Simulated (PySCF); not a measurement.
Calculation: TPSSh-D3(BJ)/def2-TZVP // BP86-D3(BJ)/def2-SVP (PySCF 2.14.0). Gas-phase values, no solvent. 

Reference species: [Nb(Cl)4(CH3)] (neutral, multiplicity 1).

- charge on the central atom (Mulliken) = 1.09 e
- mean distance from the central atom to its bonded neighbours = 2.284 Å

Changed species: [Nb(Cl)5] (0 of 5 Cl replaced by CH3; the reference has 1 of 5 Cl replaced by CH3).

### Question
What does the change do to the charge on the central atom (Mulliken) and mean distance from the central atom to its bonded neighbours?

### Answer
the charge on the central atom (Mulliken) rises by 0.17 e, to 1.26 e; the mean distance from the central atom to its bonded neighbours increases by 0.025 Å, to 2.309 Å.
